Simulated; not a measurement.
The gradient vanishes at this geometry of CH8Si3 (point group C2v).

```xyz
12

Si    -1.3403    -1.0192    -0.5635
Si     1.6367    -0.4222     0.5455
Si    -0.3811     1.8553     0.0228
C     -0.0351     0.1724     0.0023
H     -0.8710    -1.8095    -1.7474
H     -2.5902    -0.2877    -0.9486
H     -1.6802    -1.9992     0.5184
H      2.5011     0.7331     0.9500
H      2.3275    -1.1666    -0.5567
H      1.5228    -1.3584     1.7105
H     -1.6954     2.4194    -0.3966
H      0.6059     2.8825     0.4612
```
Charge 0, spin multiplicity 1.

Q: Is this stationary point a minimum or a saddle point for PBE/def2-TZVP, restricted? Give the evidence from the Hessian.

A: Minimum. Vibrational wavenumbers (cm⁻¹): 113, 130, 142, 157, 199, 366, 438, 506, 576, 610, 621, 648 (the lowest ones). Another start of this set ends 24.92 kJ/mol lower at this level (C[SiH2][SiH]=[SiH2]; C1).
